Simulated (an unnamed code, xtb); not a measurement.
One start relaxed at several levels (xtb for GFN2-xTB, else the unnamed code in def2-TZVPD; the unnamed code runs restricted): [pentafluorosilicate]− (intended: SMILES F[Si-](F)(F)(F)F), bond Si2-F4 stretched by 0.9 A.

```xyz
6

F      0.8843    -1.3846    -0.2084
Si    -0.0058    -0.0003    -0.1483
F      0.0723     0.0414    -1.7920
F      0.8223     0.3000     2.2437
F     -1.4909    -0.5766     0.0893
F     -0.2824     1.6201    -0.1843
```
Charge -1, spin multiplicity 1.

Bonds are judged by distance (1.2 times the sum of covalent radii, 1.32 for bridging hydrogen, 1.5 where pieces are held stiffly; atoms across a flat four-ring of two O, N, S or halogen bridges, and doubly bridged s-block atoms, are not joined).

| level | first stationary point | lowering from it (kcal/mol) | final structure | point group | F–Si bonds (Å) | lowest mode (cm⁻¹) | rough cost (core-s, shared machine) |
|---|---|---|---|---|---|---|---|
| GFN2-xTB | minimum | 0.0 | same bonds | D3h | 1.628 to 1.654 | 84 | - |
| PBE | minimum | 0.0 | same bonds | D3h | 1.649 to 1.691 | 133 | 200 |
| B3LYP (VWN5) | minimum | 0.0 | same bonds | D3h | [?] | [?] | 400 |

Problem. Estimate the withheld B3LYP (VWN5) entries.

Solution. 
- B3LYP (VWN5), F–Si bonds (Å): 1.634 to 1.678
- B3LYP (VWN5), lowest mode (cm⁻¹): 140
